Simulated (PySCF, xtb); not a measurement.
C3H7ClSi, SMILES C[SiH2]/C=C/Cl.

GFN2-xTB run with xtb at its own geometry gives an orbital gap of 4.28 eV and a dipole moment of 1.97 D.

Geometry optimised at ωB97X-D3(BJ)/def2-SVP. The structure was generated by enumeration; whether it is a known compound was not checked. The values are those of a single conformer.

Problem. What does PBE/def2-TZVP in PySCF give? (The exact figures need the calculation; the answer reports its results.)

Solution. gap 4.74 eV (levels -6.37 and -1.64 eV), dipole 1.39 D.
